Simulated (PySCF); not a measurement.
Order these species by their calculated properties.

Each SMILES stands for a single optimised conformer of the isolated species, non-relativistic unless stated; the electronic structure was computed with PySCF and density fitting.

Dipoles, sizes and rotational constants follow the conformer. The torsions of the flexible species, by atom-mapped SMILES:
- `[F:1][C:2]([F:3])([F:4])[Si@H:5]1[CH2:6][C@H:7]([Cl:8])[CH2:9]1`: F1–C2–Si5–C6 -165°
- `[CH3:1][NH:2][Si@@H:3]([NH2:4])[O:5][SiH3:6]`: C1–N2–Si3–N4 58°, N2–Si3–O5–Si6 -106°, H–N4–Si3–N2 176°, H–N4–Si3–N2 38°
- `[CH2:1]=[C:2]([SiH2:3][CH2:4][Cl:5])[C:6]([F:7])([F:8])[F:9]`: C1–C2–Si3–C4 10°, C2–Si3–C4–Cl5 -67°, C1–C2–C6–F7 15°
- `[N:1]#[C:2]/[CH:3]=[C:4](/[F:5])[SiH2:6][C:7]#[N:8]`: C3–C4–Si6–C7 69°
- `[NH2:1][Si:2]([NH2:3])([OH:4])[CH2:5][SiH3:6]`: N1–Si2–C5–Si6 -67°, H–N1–Si2–N3 -64°, H–N1–Si2–N3 165°, H–N3–Si2–N1 69°, H–N3–Si2–N1 -64°, H–O4–Si2–N1 -175°
- `[CH3:1][NH:2][Si@H:3]([OH:4])[NH:5][SiH3:6]`: C1–N2–Si3–O4 -50°, N2–Si3–N5–Si6 173°, H–O4–Si3–N2 -63°
- `[CH3:1][N:2]([SiH3:3])[Si@@H:4]([NH2:5])[OH:6]`: C1–N2–Si4–N5 -151°, H–N5–Si4–N2 -48°, H–N5–Si4–N2 179°, H–O6–Si4–N2 -71°
- `[F:1][C:2]([F:3])([F:4])[C@@H:5]1[CH2:6][CH2:7][Si@H:8]1[Cl:9]`: F1–C2–C5–C6 176°
- `[N:1]#[C:2][SiH2:3]/[CH:4]=[C:5](/[F:6])[C:7]#[N:8]`: C2–Si3–C4–C5 -152°
- `[CH3:1][NH:2][SiH2:3][NH:4][SiH2:5][OH:6]`: C1–N2–Si3–N4 177°, N2–Si3–N4–Si5 179°, Si3–N4–Si5–O6 -177°, H–O6–Si5–N4 54°

The conformers of `F[C@H]1CCOCOC1` aren't listed.

Problem. Rank by lowest singlet excitation, highest first (TDDFT CAM-B3LYP/def2-SVPD at GFN2-xTB geometries).
A. `N[Si](N)(O)C[SiH3]`
B. `CN[Si@@H](N)O[SiH3]`
C. `N#C/C=C(/F)[SiH2]C#N`
D. `FC(F)(F)[Si@H]1C[C@H](Cl)C1`
E. `CN[Si@H](O)N[SiH3]`
F. `C=C([SiH2]CCl)C(F)(F)F`
G. `F[C@H]1CCOCOC1`

Solution. G (7.67 eV), D (7.35 eV), F (6.69 eV), A (6.52 eV), B (6.27 eV), E (6.10 eV), C (5.87 eV).

Problem. By how much do the two ends of that ranking differ?

Solution. By 1.80 eV, between `F[C@H]1CCOCOC1` and `N#C/C=C(/F)[SiH2]C#N`.

Problem. Rank by lowest triplet excitation (Tamm–Dancoff), lowest first (TDA CAM-B3LYP/def2-SVPD at GFN2-xTB geometries).
A. `FC(F)(F)[Si@H]1C[C@H](Cl)C1`
B. `CN[Si@@H](N)O[SiH3]`
C. `C=C([SiH2]CCl)C(F)(F)F`
D. `F[C@H]1CCOCOC1`
E. `N[Si](N)(O)C[SiH3]`

Solution. C (4.28 eV), B (6.04 eV), E (6.25 eV), A (6.68 eV), D (7.52 eV).

Problem. Rank by smallest rotational constant, highest first (GFN2-xTB).
A. `N#C[SiH2]/C=C(/F)C#N`
B. `FC(F)(F)[C@@H]1CC[Si@H]1Cl`
C. `[Si](C[SiH3])(O)(N)N`
D. `CN[Si@@H](N)O[SiH3]`
E. `O[Si@H](N)N(C)[SiH3]`

Solution. C (1.289 GHz), E (1.207 GHz), D (1.012 GHz), A (0.710 GHz), B (0.630 GHz).

Problem. Rank by HOMO–LUMO gap, lowest first (CAM-B3LYP/def2-SVPD at GFN2-xTB geometries).
A. `FC(F)(F)[Si@H]1C[C@H](Cl)C1`
B. `N#C/C=C(/F)[SiH2]C#N`
C. `N[Si](N)(O)C[SiH3]`
D. `Cl[Si@H]1[C@@H](CC1)C(F)(F)F`
E. `N#C[SiH2]/C=C(/F)C#N`

Solution. B (8.60 eV), E (8.76 eV), C (9.55 eV), A (10.56 eV), D (10.70 eV).

Problem. Rank by dipole moment, highest first (CAM-B3LYP/def2-SVPD at GFN2-xTB geometries).
A. `CN[Si@@H](N)O[SiH3]`
B. `CN[Si@H](O)N[SiH3]`
C. `FC(F)(F)[C@@H]1CC[Si@H]1Cl`
D. `[C@H]1(Cl)C[Si@H](C(F)(F)F)C1`
E. `[SiH2](N[SiH2]O)NC`
F. `N#C[SiH2]/C=C(/F)C#N`
G. `[SiH3]N(C)[Si@H](O)N`
H. `N#C/C=C(/F)[SiH2]C#N`

Solution. H (4.80 D), C (2.62 D), E (2.43 D), B (2.16 D), F (1.70 D), D (1.24 D), G (1.05 D), A (0.77 D).

Problem. By how much do the two ends of that ranking differ?

Solution. By 4.03 D, between `N#C/C=C(/F)[SiH2]C#N` and `CN[Si@@H](N)O[SiH3]`.

Problem. Rank by HOMO energy, lowest first (CAM-B3LYP/def2-SVPD at GFN2-xTB geometries).
A. `F[C@H]1CCOCOC1`
B. `CN[Si@@H](N)O[SiH3]`
C. `N[Si](N)(O)C[SiH3]`
D. `C=C([SiH2]CCl)C(F)(F)F`
E. `FC(F)(F)[Si@H]1C[C@H](Cl)C1`
F. `N#C[SiH2]/C=C(/F)C#N`

Solution. F (-10.30 eV), E (-9.93 eV), D (-9.73 eV), A (-9.25 eV), C (-8.83 eV), B (-8.24 eV).

Problem. Give the two extremes of that set in hartree.

Solution. `N#C[SiH2]/C=C(/F)C#N`: -0.378 Eh; `CN[Si@@H](N)O[SiH3]`: -0.303 Eh.

Cost: 11 timed runs behind this (TDDFT CAM-B3LYP/def2-SVPD; inputs of 11 to 17 atoms) took 32 s to 2.5 min of wall time each (median 77 s), on one thread of Arm Neoverse N1 or Arm Neoverse V2. The hosts were shared, so the times are rough.
